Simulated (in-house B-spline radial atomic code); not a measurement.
Ionisation energies along the 19-electron series, configuration [Ar] 3d1, as differences of self-consistent energies. Dirac energy differences include first-order Breit, QED and recoil terms. NIST's values go from ground level to ground level; the uncertainty of those that are theory runs from under 0.1 % in few-electron ions to several per cent in heavy many-electron ones. Computed with a radial B-spline atomic code at the basis-set limit: Dirac-Hartree-Fock, average of the configuration, finite nuclei.

```json
{"ion": "Au60+", "configuration after": "[Ne] 3s2 3p6", "ionisation energy (eV)": "6242.3", "IE/(q+1)² (eV)": "1.6776", "Breit and QED recoil part (eV)": "-3.7671", "tabulated value (eV)": "6305", "tabulated kind": "tabulated theory", "computed minus tabulated (eV)": "-63"}
{"ion": "Hg61+", "configuration after": "[Ne] 3s2 3p6", "ionisation energy (eV)": "6441.3", "IE/(q+1)² (eV)": "1.6757", "Breit and QED recoil part (eV)": "-3.959", "tabulated value (eV)": "6508", "tabulated kind": "tabulated theory", "computed minus tabulated (eV)": "-67"}
{"ion": "Tl62+", "configuration after": "[Ne] 3s2 3p6", "ionisation energy (eV)": "6643.4", "IE/(q+1)² (eV)": "1.6738", "Breit and QED recoil part (eV)": "-4.1573", "tabulated value (eV)": "6714", "tabulated kind": "tabulated theory", "computed minus tabulated (eV)": "-71"}
{"ion": "Pb63+", "configuration after": "[Ne] 3s2 3p6", "ionisation energy (eV)": "6848.7", "IE/(q+1)² (eV)": "1.672", "Breit and QED recoil part (eV)": "-4.3622", "tabulated value (eV)": "6924", "tabulated kind": "tabulated theory", "computed minus tabulated (eV)": "-75"}
{"ion": "Bi64+", "configuration after": "[Ne] 3s2 3p6", "ionisation energy (eV)": "7057.2", "IE/(q+1)² (eV)": "1.6703", "Breit and QED recoil part (eV)": "-4.5737", "tabulated value (eV)": "7137", "tabulated kind": "tabulated theory", "computed minus tabulated (eV)": "-80"}
{"ion": "Po65+", "configuration after": "[Ne] 3s2 3p6", "ionisation energy (eV)": "7268.9", "IE/(q+1)² (eV)": "1.6687", "Breit and QED recoil part (eV)": "-4.7921", "tabulated value (eV)": "7350", "tabulated kind": "tabulated theory", "computed minus tabulated (eV)": "-81"}
{"ion": "At66+", "configuration after": "[Ne] 3s2 3p6", "ionisation energy (eV)": "?", "IE/(q+1)² (eV)": "?", "Breit and QED recoil part (eV)": "?", "tabulated value (eV)": "?", "tabulated kind": "tabulated theory", "computed minus tabulated (eV)": "?"}
{"ion": "Rn67+", "configuration after": "[Ne] 3s2 3p6", "ionisation energy (eV)": "7702.0", "IE/(q+1)² (eV)": "1.6657", "Breit and QED recoil part (eV)": "-5.2494", "tabulated value (eV)": "7800", "tabulated kind": "tabulated theory", "computed minus tabulated (eV)": "-98"}
{"ion": "Fr68+", "configuration after": "[Ne] 3s2 3p6", "ionisation energy (eV)": "7923.3", "IE/(q+1)² (eV)": "1.6642", "Breit and QED recoil part (eV)": "-5.4888", "tabulated value (eV)": "8020", "tabulated kind": "tabulated theory", "computed minus tabulated (eV)": "-97"}
{"ion": "Ra69+", "configuration after": "[Ne] 3s2 3p6", "ionisation energy (eV)": "8147.9", "IE/(q+1)² (eV)": "1.6628", "Breit and QED recoil part (eV)": "-5.7354", "tabulated value (eV)": "8250", "tabulated kind": "tabulated theory", "computed minus tabulated (eV)": "-102"}
{"ion": "Ac70+", "configuration after": "[Ne] 3s2 3p6", "ionisation energy (eV)": "8375.7", "IE/(q+1)² (eV)": "1.6615", "Breit and QED recoil part (eV)": "-5.9894", "tabulated value (eV)": "8480", "tabulated kind": "tabulated theory", "computed minus tabulated (eV)": "-104"}
{"ion": "Th71+", "configuration after": "[Ne] 3s2 3p6", "ionisation energy (eV)": "8606.8", "IE/(q+1)² (eV)": "1.6603", "Breit and QED recoil part (eV)": "-6.2509", "tabulated value (eV)": "8720", "tabulated kind": "tabulated theory", "computed minus tabulated (eV)": "-113"}
{"ion": "Pa72+", "configuration after": "[Ne] 3s2 3p6", "ionisation energy (eV)": "8841.0", "IE/(q+1)² (eV)": "1.659", "Breit and QED recoil part (eV)": "-6.52", "tabulated value (eV)": "8960", "tabulated kind": "tabulated theory", "computed minus tabulated (eV)": "-119"}
{"ion": "U73+", "configuration after": "[Ne] 3s2 3p6", "ionisation energy (eV)": "?", "IE/(q+1)² (eV)": "?", "Breit and QED recoil part (eV)": "?", "tabulated value (eV)": "?", "tabulated kind": "tabulated theory", "computed minus tabulated (eV)": "?"}
{"ion": "Np74+", "configuration after": "[Ne] 3s2 3p6", "ionisation energy (eV)": "9319.4", "IE/(q+1)² (eV)": "1.6568", "Breit and QED recoil part (eV)": "-7.0815", "tabulated value (eV)": "9450", "tabulated kind": "tabulated theory", "computed minus tabulated (eV)": "-131"}
{"ion": "Pu75+", "configuration after": "[Ne] 3s2 3p6", "ionisation energy (eV)": "9563.5", "IE/(q+1)² (eV)": "1.6557", "Breit and QED recoil part (eV)": "-7.3741", "tabulated value (eV)": "9700", "tabulated kind": "tabulated theory", "computed minus tabulated (eV)": "-137"}
{"ion": "Am76+", "configuration after": "[Ne] 3s2 3p6", "ionisation energy (eV)": "9810.8", "IE/(q+1)² (eV)": "1.6547", "Breit and QED recoil part (eV)": "-7.6749", "tabulated value (eV)": "9960", "tabulated kind": "tabulated theory", "computed minus tabulated (eV)": "-149"}
{"ion": "Cm77+", "configuration after": "[Ne] 3s2 3p6", "ionisation energy (eV)": "10061.4", "IE/(q+1)² (eV)": "1.6537", "Breit and QED recoil part (eV)": "-7.9838", "tabulated value (eV)": "10220", "tabulated kind": "tabulated theory", "computed minus tabulated (eV)": "-159"}
{"ion": "Bk78+", "configuration after": "[Ne] 3s2 3p6", "ionisation energy (eV)": "10315.3", "IE/(q+1)² (eV)": "1.6528", "Breit and QED recoil part (eV)": "-8.3011", "tabulated value (eV)": "10480", "tabulated kind": "tabulated theory", "computed minus tabulated (eV)": "-165"}
{"ion": "Cf79+", "configuration after": "[Ne] 3s2 3p6", "ionisation energy (eV)": "10572.5", "IE/(q+1)² (eV)": "1.6519", "Breit and QED recoil part (eV)": "-8.6269", "tabulated value (eV)": "10740", "tabulated kind": "tabulated theory", "computed minus tabulated (eV)": "-168"}
{"ion": "Es80+", "configuration after": "[Ne] 3s2 3p6", "ionisation energy (eV)": "10833.0", "IE/(q+1)² (eV)": "1.6511", "Breit and QED recoil part (eV)": "-8.9613", "tabulated value (eV)": "11010", "tabulated kind": "tabulated theory", "computed minus tabulated (eV)": "-177"}
{"ion": "Fm81+", "configuration after": "[Ne] 3s2 3p6", "ionisation energy (eV)": "11096.7", "IE/(q+1)² (eV)": "1.6503", "Breit and QED recoil part (eV)": "-9.3045", "tabulated value (eV)": "11280", "tabulated kind": "tabulated theory", "computed minus tabulated (eV)": "-183"}
{"ion": "Md82+", "configuration after": "[Ne] 3s2 3p6", "ionisation energy (eV)": "?", "IE/(q+1)² (eV)": "?", "Breit and QED recoil part (eV)": "?", "tabulated value (eV)": "?", "tabulated kind": "tabulated theory", "computed minus tabulated (eV)": "?"}
{"ion": "No83+", "configuration after": "[Ne] 3s2 3p6", "ionisation energy (eV)": "11634.3", "IE/(q+1)² (eV)": "1.6488", "Breit and QED recoil part (eV)": "-10.018", "tabulated value (eV)": "11840", "tabulated kind": "tabulated theory", "computed minus tabulated (eV)": "-206"}
```

**Question.** Fill in the row of At66+.

**Answer.** ionisation energy (eV): 7483.8; IE/(q+1)² (eV): 1.6672; Breit and QED recoil part (eV): -5.0173; tabulated value (eV): 7570; computed minus tabulated (eV): -86.

**Question.** Fill in the row of U73+.

**Answer.** ionisation energy (eV): 9078.6; IE/(q+1)² (eV): 1.6579; Breit and QED recoil part (eV): -6.7968; tabulated value (eV): 9210; computed minus tabulated (eV): -131.

**Question.** Fill in the row of Md82+.

**Answer.** ionisation energy (eV): 11363.8; IE/(q+1)² (eV): 1.6496; Breit and QED recoil part (eV): -9.6566; tabulated value (eV): 11560; computed minus tabulated (eV): -196.

Where a p, d or f electron is removed, the computed value is a mean over both j, so part of the spin-orbit splitting enters the gap to the tabulated one, beside averaging over terms, missing correlation and the tabulated value's own uncertainty.

Cost: 48 timed runs behind this needed 0.27 to 1.2 s of wall time each (median 0.46 s), on one thread (processor not recorded).
